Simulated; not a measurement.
Values are calculated unless marked as measured or tabulated.
Species: the californium ion Cf20+. Configuration: [Xe] 4f14 5d10.

Level of theory: Dirac Kohn-Sham, PBEsol, spin-unpolarised, spherical densities, point nucleus; speed of light set to 116.481 atomic units (0.85 times the physical value, a model run) (a radial shooting solver on a logarithmic mesh with Libxc functionals).

Energy parts (hartree):
| part | energy |
|---|---|
| total | -35142.2569 |
| kinetic | 54669.8277 |
| electron-nucleus | -100499.5970 |
| Hartree | 11244.5862 |
| exchange-correlation | -557.0739 |

Orbitals (lengths in bohr, moments of r in powers of bohr; r(max) is where P^2 peaks; r(90%) holds 90 % of the orbital's charge):
| orbital | occ. | eigenvalue (hartree) | <1/r> | r(90%) | r(max) | <r> |
|---|---|---|---|---|---|---|
| 1s1/2 | 2 | -5514.353 | 179.2 | 0.0208 | 0.005575 | 0.01076 |
| 2s1/2 | 2 | -1120.134 | 48.08 | 0.0725 | 0.03820 | 0.04452 |
| 2p1/2 | 2 | -1078.464 | 47.48 | 0.0612 | 0.02453 | 0.03449 |
| 2p3/2 | 4 | -743.1570 | 25.04 | 0.0839 | 0.03967 | 0.05133 |
| 3s1/2 | 2 | -299.4761 | 16.21 | 0.180 | 0.1120 | 0.1203 |
| 3p1/2 | 2 | -281.9356 | 15.95 | 0.172 | 0.1023 | 0.1119 |
| 3p3/2 | 4 | -202.8017 | 10.07 | 0.215 | 0.1321 | 0.1426 |
| 3d3/2 | 4 | -179.5174 | 9.952 | 0.191 | 0.1004 | 0.1222 |
| 3d5/2 | 6 | -167.1766 | 9.177 | 0.201 | 0.1074 | 0.1302 |
| 4s1/2 | 2 | -91.24383 | 6.626 | 0.380 | 0.2525 | 0.2637 |
| 4p1/2 | 2 | -83.42915 | 6.449 | 0.380 | 0.2478 | 0.2607 |
| 4p3/2 | 4 | -61.94536 | 4.496 | 0.462 | 0.3044 | 0.3197 |
| 4d3/2 | 4 | -51.20910 | 4.310 | 0.465 | 0.2911 | 0.3138 |
| 4d5/2 | 6 | -48.12093 | 4.036 | 0.486 | 0.3054 | 0.3292 |
| 4f5/2 | 6 | -34.33617 | 3.786 | 0.482 | 0.2554 | 0.3128 |
| 4f7/2 | 8 | -33.52186 | 3.688 | 0.492 | 0.2615 | 0.3200 |
| 5s1/2 | 2 | -33.00144 | 2.921 | 0.755 | 0.5171 | 0.5357 |
| 5p1/2 | 2 | -29.78938 | 2.786 | 0.780 | 0.5275 | 0.5502 |
| 5p3/2 | 4 | -23.99708 | 2.106 | 0.929 | 0.6351 | 0.6589 |
| 5d3/2 | 4 | -19.75444 | 1.926 | 1.00 | 0.6673 | 0.7022 |
| 5d5/2 | 6 | -18.99097 | 1.833 | 1.04 | 0.6951 | 0.7297 |

The highest occupied level is 5d5/2 at -516.77 eV. The density falls to 0.001 e/bohr^3 at r = 1.74 bohr.

Time and hardware: the calculation behind this took 0.16 s (wall time) on one thread (processor not recorded).
